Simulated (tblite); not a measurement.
Species: C5H15NSi2.
Atom-mapped SMILES: `[CH3:1][N:2]([CH3:3])[Si@H:4]1[CH2:5][CH2:6][CH2:7][SiH2:8]1` (hydrogens: H9, H10, H11 on C1; H12, H13, H14 on C3; H15 on Si4; H16, H17 on C5; H18, H19 on C6; H20, H21 on C7; H22, H23 on Si8)

Cartesian coordinates in Å at the GFN2-xTB level; atoms count from 1:
```xyz
23
C5H15NSi2 angstrom
C     -2.360   -1.199    0.557
N     -1.637   -0.227   -0.225
C     -2.478    0.419   -1.198
Si    -0.277    0.612    0.424
C      0.909   -0.638    1.247
C      2.335   -0.143    1.010
C      2.609    0.108   -0.475
Si     1.248    1.254   -1.179
H     -1.680   -1.689    1.247
H     -3.171   -0.738    1.134
H     -2.799   -1.952   -0.104
H     -2.936   -0.331   -1.849
H     -1.880    1.095   -1.804
H     -3.283    0.996   -0.725
H     -0.633    1.626    1.451
H      0.798   -1.628    0.799
H      0.740   -0.752    2.317
H      2.482    0.789    1.564
H      3.055   -0.870    1.403
H      3.612    0.516   -0.597
H      2.595   -0.848   -1.002
H      1.701    2.650   -1.105
H      1.044    0.976   -2.607
```

Computed with GFN2-xTB (tblite): harmonic, unscaled wavenumbers at the GFN2-xTB geometry, gas phase. This tight-binding method is rough: wavenumbers can miss measured ones by several per cent, in bad cases by 10 to 20. Modes of hydrogen on silicon can be 10 to 20 % off. One conformer, not necessarily the lowest.

Harmonic wavenumbers (cm⁻¹): 51.5, 71.7, 106.4, 144.0, 184.7, 207.2, 248.5, 262.6, 278.7, 300.5, 365.9, 404.4, 437.7, 475.9, 533.9, 588.8, 642.0, 659.5, 680.2, 696.9, 733.2, 764.5, 808.7, 814.1, 952.9, 956.2, 1033.2, 1048.6, 1055.4, 1087.7, 1109.7, 1127.5, 1137.2, 1205.4, 1220.7, 1273.8, 1295.5, 1299.1, 1345.1, 1415.9, 1426.2, 1481.2, 1481.8, 1489.0, 1490.0, 1503.1, 1512.3, 1515.7, 2035.1, 2184.4, 2197.5, 2884.7, 2891.2, 2923.0, 2947.4, 2951.5, 2953.4, 2963.7, 2970.8, 2987.5, 2989.0, 3025.6, 3044.8.

A = 2307, B = 987.3, C = 770.0 MHz; mass 145.074 u (most abundant isotopes); point group C1, symmetry number 1.

Q: Zero-point energy?

A: ½Σν̃ = 41437 cm⁻¹ = 495.70 kJ/mol.

Q: What is S at 400 K and 1 bar for an ideal gas of classical rigid rotors and harmonic oscillators?

A: Translation 177.04, rotation 127.49, vibration 193.37: S = 497.9 J/(mol K).

Q: And Cp and H(400 K) − H(0)?

A: Cp = 239.07 J/(mol K), of which vibrations give 205.81 (their classical limit is 63 R = 523.8); H(400 K) − H(0) = 54.70 kJ/mol without the zero-point energy, 41.39 from vibrations.

Q: How do the functions run with temperature in this model?

A: 
| T (K) | S (J/(mol K)) | Cp (J/(mol K)) | H − H(0) (kJ/mol) | G − H(0) (kJ/mol) | ln q(vib) |
| --- | --- | --- | --- | --- | --- |
| 50 | 247.6 | 55.3 | 2.08 | -10.30 | 0.47 |
| 100 | 295.1 | 84.8 | 5.59 | -23.92 | 1.69 |
| 298.15 | 435.2 | 189.1 | 32.84 | -96.91 | 7.64 |
| 373.15 | 481.7 | 226.5 | 48.45 | -131.31 | 9.97 |
| 500 | 556.0 | 281.7 | 80.79 | -197.18 | 13.91 |
| 750 | 686.4 | 361.5 | 161.89 | -352.90 | 21.45 |
| 1000 | 798.2 | 414.8 | 259.36 | -538.82 | 28.51 |

q(vib) and H(0) count from the zero-point level.

Q: Blend soft modes into free rotors: weight 1/[1 + (100 cm⁻¹/ν̃)⁴] for the oscillator and the rest for a rotor with moment μB/(μ + B), μ = h/(8π²ν), B = 10⁻⁴⁴ kg m². What vibrational entropy results?

A: 181.34 J/(mol K) in place of 193.37, which changes −T·S at 400 K by +4.81 kJ/mol.

Q: Which modes carry the vibrational entropy at 400 K?

A: 51.5 cm⁻¹: 22.35; 71.7 cm⁻¹: 19.61; 106.4 cm⁻¹: 16.35; 144.0 cm⁻¹: 13.88; 184.7 cm⁻¹: 11.87; 207.2 cm⁻¹: 10.95 J/(mol K); the other 57 give 98.38 together.

Q: What must be added to the electronic energy to get the Gibbs energy at 400 K and 1 bar?

A: ZPE + [H(400 K) − H(0)] − T·S = 495.70 + 54.70 − 199.16 = 351.24 kJ/mol.

Hindered rotation and anharmonicity are outside this model. Other conformers, if any are populated, would add a mixing term that is left out. The structure is chiral; the term R ln 2 for an equal mix with its mirror image is left out.

The GFN2-xTB harmonic vibrations run behind this (23 atoms in its input) took 2 s of wall time on one thread of Arm Neoverse N1. The host was shared with other jobs.
